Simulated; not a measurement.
Reactions of `C=NC(=C)C`.

Computed with an electronic-structure code on PBE0-D4/def2-TZVP structures; ΔE is electronic, products minus reactants. CBS: MP2 limit from def2 TZ/QZ plus the TZ coupled-cluster correction, frozen cores. This one scheme is used for every species. Elements past krypton have def2 core potentials. For In outer-core shells are correlated without core-valence functions, which leaves a few kJ/mol of doubt a bond. One conformer a species, not always the lowest.

**Question.** Order these by ΔE at CCSD(T)/CBS, lowest first. (An estimate is asked.)
A. `C=NC(=C)C` + CH₃SH → `C=C(C)CS` + `C=N`
B. `C=NC(=C)C` + `[OH][In]([F])[F]` → `C[O][In]([F])[F]` + `C=CN=C`
C. `C=NC(=C)C` + `CO[SiH](N)Cl` → `CN[SiH](Cl)OC` + `C=CN=C`

**Answer.** A (-1.3 kcal/mol), C (+12.0 kcal/mol), B (+18.2 kcal/mol).

Largest T1 diagnostic: 0.018, for `[OH][In]([F])[F]`.

Wall times of runs on species here: PBE0-D4/def2-TZVP vibrational analysis (6 runs), 7.5 s to 2.9 min each. They ran on 2 to 4 threads of various Arm Neoverse and Intel Xeon processors (where recorded). Some shared hosts; development build.
